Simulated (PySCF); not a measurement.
# NMR problem set

- geometry: GFN2-xTB
- σ from GIAO-PBE0/pcSseg-1
- run in PySCF 2.14
- a single conformation, non-relativistic Hamiltonian, one averaged value for each set of equivalent atoms, no solvent

Chemical shifts δ = σref − σ; 1H, 13C vs TMS, all at this level. Splittings of carbon signals by F and P are missing where no couplings were computed. Where no couplings were computed, multiplicities follow the n + 1 count of equivalent neighbours, and m marks all less simple cases (inequivalent or close neighbours, rings, F or P nearby). Shifts are as computed. Against solution values, carbons near 30 ppm lie about +3 ppm off and those near 130 ppm about +5 ppm. Of 1211 compounds with measured shifts, 218 miss one by over three times the rms of a fit or turn the order of signals round; such compounds aren't used in these exercises.

Question: C$_{7}$H$_{13}$FSi$_{2}$. 1H NMR (400 MHz, computed): δ 5.16 (m, 1H), 5.14 (m, 1H), 3.88 (d, 3H), 2.60 (m, 1H), 2.47 (m, 1H), 2.25 (m, 1H), 2.01 (m, 1H), 1.94 (m, 1H), 1.93 (m, 1H), 1.89 (m, 1H), 1.62 (m, 1H). 13C{1H} NMR (computed): δ 120.0, 83.8, 36.9, 30.7, 28.7, 26.6, 15.9. Give a structure.

Answer: `F[SiH2]C#C[C@H]([SiH3])C1CCC1`. The formula gives 3 degrees of unsaturation (1 ring in the answer). 7 carbon signals for 7 carbons: no two carbons are equivalent. Carbon types of the structure: 2 × C, 2 × CH, 3 × CH2, leaving 5 H on heteroatoms. δC 120.0, 83.8: alkyne carbon. δC 36.9: sp3 CH in a ring; a saturated carbon with 3 carbon neighbours and no heteroatom attached. δC 30.7, 28.7, 15.9: sp3 CH2 in a ring; aliphatic region, no heteroatom directly attached. δH 1.94: hydrogen on a propargylic sp3 CH bonded to Si.

The shifts were computed for this structure.

Question: C$_{10}$H$_{8}$N$_{2}$. 1H NMR (500 MHz, computed): δ 9.14 (d, 4H), 7.55 (d, 4H). 13C{1H} NMR (computed): δ 156.7 (CH), 154.1 (C), 127.1 (CH). What is it?

Answer: 4,4'-bipyridine (SMILES n1ccc(-c2ccncc2)cc1). The formula gives 8 degrees of unsaturation (2 rings in the answer). 3 carbon signals for 10 carbons: some carbons are equivalent by symmetry or fast rotation. Carbon types of the structure: 2 × C, 8 × CH, which accounts for all hydrogens. δC 156.7: aromatic CH next to a ring nitrogen; the adjacent pyridine-type nitrogen withdraws density from it. δC 154.1: substituted aromatic carbon. δC 127.1: aromatic CH; the aromatic region. δH 9.14: hydrogen on an aromatic CH next to a ring nitrogen; ring current plus the neighbouring ring nitrogen.

The shifts were computed for this structure.

Of two timed runs behind this (PBE0/pcSseg-1 NMR shielding; inputs of 20 to 23 atoms), the shorter needed 58 s of wall time and the longer 2.3 min, on one thread of Arm Neoverse N1 (where recorded). Some hosts were shared with other jobs.
